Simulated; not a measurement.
Reactions of BClH₅NSi, SMILES `BN[SiH2]Cl`.

Gas-phase electronic energies from the program, PBE0-D4/def2-TZVP geometries. CBS: MP2 limit from def2 TZ/QZ plus the TZ coupled-cluster correction, frozen cores. This one scheme is used for every species. Functionals use def2-TZVPP. For Se outer-core shells are correlated without core-valence functions, which leaves a few kJ/mol of doubt a bond. Scalar relativity is left out up to krypton. Each species was taken in one conformer, which may not be the lowest.

| reaction | CCSD(T)/CBS(def2) (kcal/mol) |
| --- | --- |
| `BN[SiH2]Cl` + `C[SeH]` → `C[Se][SiH2]Cl` + `BN` | -4.2 |
| `BN[SiH2]Cl` + `BN[SiH2][SiH3]` → `BN([SiH2][SiH3])[SiH2]Cl` + `BN` | -1.6 |
| `BN[SiH2]Cl` + `BF` → `FB[SiH2]Cl` + `BN` | ? |
| `BN[SiH2]Cl` + `C1=C[SiH2]O1` → `BN[SiH3]` + `ClC1=CO[SiH2]1` | 42.9 |
| `BN[SiH2]Cl` + `OCOC[SiH3]` → `BCOCO` + `[SiH3]N[SiH2]Cl` | 13.5 |
| `BN[SiH2]Cl` + `FC[SiH3]` → `FC([SiH3])[SiH2]Cl` + `BN` | 14.6 |
| `BN[SiH2]Cl` + `SS` → `SS[SiH2]Cl` + `BN` | -3.0 |
| `BN[SiH2]Cl` + HCl → dichlorosilane + `BN` | ? |
| `BN[SiH2]Cl` + CH₄ → `BN[SiH2]C` + HCl | ? |

Question: Fill in the missing values. (Best estimate.)

Answer: Computed: `BN[SiH2]Cl` + `BF` → `FB[SiH2]Cl` + `BN`: +19.5 kcal/mol; `BN[SiH2]Cl` + HCl → dichlorosilane + `BN`: -10.7 kcal/mol; `BN[SiH2]Cl` + CH₄ → `BN[SiH2]C` + HCl: +25.8 kcal/mol.

Largest T1 diagnostic: 0.014, for `C1=C[SiH2]O1`.

Wall times of runs on species here (2 to 15 atoms): PBE0-D4/def2-TZVPP single point (22 runs), 0.2 to 6.5 s each on 2 to 4 threads, plus one NVIDIA H100 GPU for one of the runs; PBE0-D4/def2-TZVP vibrational analysis (18 runs), 1.5 s to 3.8 min each on 2 to 4 threads. They ran on various AMD EPYC, Arm Neoverse and Intel Xeon processors (where recorded). Some hosts and some GPUs were shared, so the times are rough. The program was a development build.
